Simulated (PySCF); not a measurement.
C₂H₉AlO, neutral, multiplicity 1.

```xyz
13

Al    -1.5450     0.0266     0.0000
H     -1.8757    -0.7118     1.3843
H     -1.8757    -0.7118    -1.3843
H     -1.6096     1.6335     0.0000
C      1.1595     0.0486    -1.1929
O      0.4415    -0.2261     0.0000
C      1.1595     0.0486     1.1929
H      1.4009     1.1222    -1.2603
H      0.5141    -0.2408    -2.0311
H      2.0853    -0.5470    -1.2113
H      2.0853    -0.5470     1.2113
H      1.4009     1.1222     1.2603
H      0.5141    -0.2408     2.0311
```

The structure is a stationary point at PBE0-D3(BJ)/def2-SVP.

These are B3LYP/pcSseg-1 (PySCF) values and carry that method's errors. Non-relativistic, no solvent.

Computed absolute GIAO shielding of each atom: isotropic value and principal components (ppm):
```csv
atom,σ(iso),σ11,σ22,σ33,span
Al1,394.6,360.1,393.6,430.1,70.0
H2,27.3,24.2,26.6,31.2,7.0
H3,27.3,24.2,26.6,31.2,7.0
H4,27.3,24.4,26.5,31.0,6.7
C5,115.7,83.2,86.0,178.0,94.7
O6,328.2,293.9,338.0,352.8,58.8
C7,115.7,83.2,86.0,178.0,94.7
H8,28.1,25.0,25.8,33.5,8.5
H9,27.1,23.0,26.0,32.4,9.4
H10,28.2,24.8,25.6,34.0,9.2
H11,28.2,24.8,25.6,34.0,9.2
H12,28.1,25.0,25.8,33.5,8.5
H13,27.1,23.0,26.0,32.4,9.4
```
